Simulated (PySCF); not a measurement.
Species: C5H7OSi (charge -1).
Numbering: `[SiH3:1][O:2][c-:3]1[cH:4][cH:5][cH:6][cH:7]1` (hydrogens: H8, H9, H10 on Si1; H11 on C4; H12 on C5; H13 on C6; H14 on C7)

Computed geometry: GFN2-xTB, gas phase.

Task: List the bond lengths, angles and torsions at this level.

Result: 
```tsv
bond	length (Å)	order
Si1–O2	1.583	single
O2–C3	1.398	single
C3–C4, C3–C7	1.392	aromatic
C4–C5, C6–C7	1.396	aromatic
C5–C6	1.392	aromatic
Si1–H8, Si1–H9, Si1–H10	1.475	single
C4–H11, C7–H14	1.081	single
C5–H12, C6–H13	1.083	single
```

Bonds in one row agree within 0.01 Å and their mean is given. Orders are formal, as drawn. A selection of angles:
```tsv
angle	degrees
O2–Si1–H8	101.6
O2–Si1–H9	115.7
H8–Si1–H9	109.1
H9–Si1–H10	105.2
Si1–O2–C3	133.3
O2–C3–C4	126.7
O2–C3–C7	124.1
C4–C3–C7	109.2
C3–C4–C5	107.2
C3–C4–H11	125.3
C5–C4–H11	127.6
C4–C5–C6	108.2
C4–C5–H12	125.7
C6–C5–H12	126.1
```

Dihedral angles: Si1–O2–C3–C4 0° (synperiplanar).

Of the pairs four or more bonds apart, Si1···H11 is among the closest relative to their van der Waals radii: 3.14 Å, 95 % of the sum of Bondi's values. Si1 (oxygen-bound silicon) is distorted tetrahedral (angles from 101.6° to 115.8°). C3 (aromatic carbon bearing oxygen) is planar (angles 126.7°, 124.1° and 109.2°, sum 360.0°, 0.00 Å off the plane of its three neighbours). C4 (aromatic CH carbon) is planar (angles 127.6°, 125.3° and 107.2°, sum 360.0°, 0.00 Å off the plane of its three neighbours). C5 (aromatic CH carbon) is planar (angles 126.1°, 125.7° and 108.2°, sum 360.0°, 0.00 Å off the plane of its three neighbours). The 5-membered ring C3–C4–C5–C6–C7 has internal angles of 107.0° to 109.2°; it is planar, 0.00 Å rms from its mean plane, widest ring torsion 0°. The 7 heavy atoms lie in one plane (0.001 Å rms).

Point group: Cs (tolerance 0.08 Å). No frequency check.

One conformer stands for the species.

The TDDFT wB97X-D/def2-SVPD run behind this (14 atoms in its input) took 29 s on one thread (processor not recorded).
